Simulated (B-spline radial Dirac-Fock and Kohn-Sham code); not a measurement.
**Core and valence levels of Si⁴⁺**

System: silicon as Si⁴⁺, [He] 2s2 2p6, inside a Watson sphere of charge -4 and radius 2.7 Å (a model of the Madelung potential; inside it an electron's potential energy is raised by 21.3 eV); nuclear rms radius 3.1224 fm (A = 28).

Level of theory: ΔSCF Dirac-Fock with Breit, self-energy and vacuum polarisation, finite nucleus, configuration average; a radial atomic solver. No correlation. Energies are counted from the vacuum level.

All terms are in eV, carry their sign (relaxation lowers the binding energy) and add up to the binding energy; ⟨r⟩ is the mean radius of the orbital in the initial state.

```
subshell  −ε (Koopmans)  relaxation  Breit  self-energy  vacuum polarisation  binding energy  ⟨r⟩ (bohr)
      1s         1910.8      -21.35  -1.02        -0.44                 0.03          1888.1       0.111
      2s          199.2       -2.47  -0.04        -0.03                 0.00           196.6       0.560
   2p1/2          147.7       -3.13  -0.07         0.01                 0.00           144.5       0.529
   2p3/2          147.0       -3.10  -0.04         0.00                 0.00           143.9       0.531
```

For the deepest level, K (1s), the Breit terms make up -0.054 % of the binding energy, QED -0.022 % and orbital relaxation -1.131 %.

Spin-orbit splittings: 2p 0.63 eV.

Values without a named source are computed, but for edge energies of neutral atoms, which are taken from tables.
